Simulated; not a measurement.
System: ammonia with 1 HF, sum formula NH₄F (charge 0, singlet). SMILES: F.N
Structure (B3LYP-D3(BJ)/def2-TZVP minimum search):
```xyz
6

N      0.1284     1.0294    -0.6349
H     -0.2045     0.9143    -1.5858
H     -0.3964     1.7863    -0.2109
H      1.1015     1.3113    -0.6779
F     -0.1501    -1.2032     0.7421
H     -0.0485    -0.3888     0.2398
```
Charge 0, spin multiplicity 1.

Quantity: vertical ionisation energy (to the doublet state of charge +1; each state is the SCF solution reached for its spin; the molecule has degenerate orbitals, so one determinant may break the symmetry), in eV. Correlated levels leave the core frozen unless marked. Open shells are spin-unrestricted. No spin-orbit coupling. Non-relativistic. CBS marks a two-point X^-3 extrapolation of the correlation energy; Hartree-Fock from the larger set. The bracket is a focal-point correction in the basis named.

```tsv
level	program	vertical ionisation energy (eV)
HF/aug-cc-pVTZ	unnamed code	10.85
CAM-B3LYP/def2-TZVPD	unnamed code	12.17
RI-MP2/aug-cc-pVTZ	unnamed code	12.32
RI-MP2/CBS(def2-TZVPPD,def2-QZVPPD)	unnamed code	12.42
SCS-MP2/aug-cc-pVTZ	unnamed code	12.26
```

Task: Predict the RI-MP2/CBS(aug-cc-pVTZ,aug-cc-pVQZ)+[CCSD(T)-MP2]/aug-cc-pVTZ result.

Result: 12.29 eV
